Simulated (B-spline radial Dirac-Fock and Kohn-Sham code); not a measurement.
## Po²¹⁺: scattering cross sections and density moments

System: Po²¹⁺, 1s2 2s2 2p6 3s2 3p6 3d10 4s2 4p6 4d10 4f14 5s2 5p1.

The computed values come from an atomic code on a B-spline grid: configuration-average Dirac-Fock orbitals.

| Item | Value |
| --- | --- |
| Sum of ⟨r⟩ | 18.64 bohr |
| Sum of ⟨r²⟩ | 8.590 bohr² |
| Sum of ⟨1/r⟩ | 652.86 per bohr |
| Langevin diamagnetic susceptibility | -6.80 × 10⁻⁶ cm³/mol |
| Lamb shielding (α²/3)Σ⟨1/r⟩ | 11590 ppm |

Coherent scattering is the Thomson cross section weighted by f₀², without anomalous dispersion; incoherent scattering is Klein-Nishina weighted by S. The Lamb formula is the non-relativistic shielding expression. Electron correlation is left out. A dash stands where the photon energy is too low for the approximation behind that column; near and below the binding energies the other columns are rough too.

| hν (keV) | coherent (b) | incoherent (b) | incoherent per electron (b) |
| --- | --- | --- | --- |
| 2 | 2573 | – | – |
| 5 | 2270 | 2.444 | 0.0388 |
| 10 | 1610 | 6.409 | 0.102 |
| 17.4793 | 935.9 | 11.41 | 0.181 |
| 30 | 477.8 | 17.19 | 0.273 |
| 50 | 230.5 | 21.89 | 0.348 |
| 100 | 75.65 | 24.61 | 0.391 |
| 200 | 22.41 | 23.05 | 0.366 |

Incoherent scattering overtakes coherent scattering between 100 and 200 keV.
